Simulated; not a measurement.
One start relaxed at several levels (unnamed code in 6-31G; correlated levels with the program's default frozen cores; the program runs restricted): [BFH]+ (intended: bonds B1–F2, B1–H3), every atom displaced at random, sigma 0.10 A.

```xyz
3

B      0.0256    -0.1033     0.1050
F      1.1939     0.0752    -0.0589
H     -1.2195     0.0280    -0.0461
```
Charge +1, spin multiplicity 1.

FCI started from a stationary point reached with frozen-core CCSD(T)/6-31G. Bonds are judged by distance (1.2 times the sum of covalent radii, 1.32 for bridging hydrogen, 1.5 where pieces are held stiffly; atoms across a flat four-ring of two O, N, S or halogen bridges, and doubly bridged s-block atoms, are not joined).

```json
[
 {"level": "HF", "first stationary point": "minimum", "lowering from it (kcal/mol)": "0.0", "final structure": "same bonds", "point group": "C∞v", "B–F bonds (Å)": "1.248", "B–H bonds (Å)": "1.162", "lowest mode (cm⁻¹)": "790", "rough cost (core-s, shared machine)": "6"},
 {"level": "B3LYP (VWN5)", "first stationary point": "minimum", "lowering from it (kcal/mol)": "0.0", "final structure": "same bonds", "point group": "C∞v", "B–F bonds (Å)": "1.255", "B–H bonds (Å)": "1.176", "lowest mode (cm⁻¹)": "723", "rough cost (core-s, shared machine)": "9"},
 {"level": "MP2", "first stationary point": "minimum", "lowering from it (kcal/mol)": "0.0", "final structure": "same bonds", "point group": "C∞v", "B–F bonds (Å)": "1.265", "B–H bonds (Å)": "1.174", "lowest mode (cm⁻¹)": "725", "rough cost (core-s, shared machine)": "6"},
 {"level": "CCSD(T)", "first stationary point": "minimum", "lowering from it (kcal/mol)": "0.0", "final structure": "same bonds", "point group": "C∞v", "B–F bonds (Å)": "1.268", "B–H bonds (Å)": "1.182", "lowest mode (cm⁻¹)": "704", "rough cost (core-s, shared machine)": "10"},
 {"level": "FCI", "first stationary point": "minimum", "lowering from it (kcal/mol)": "0.0", "final structure": "same bonds", "point group": "C∞v", "B–F bonds (Å)": "1.269", "B–H bonds (Å)": "1.182", "lowest mode (cm⁻¹)": "704", "rough cost (core-s, shared machine)": "5000 (from a pre-relaxed start)"}
]
```

CCSD(T): The T1 diagnostic is 0.023, a warning sign for a single-reference method.
FCI: Full CI is exact only within this basis and frozen core, and gives the lowest state of the symmetry of its starting determinant.
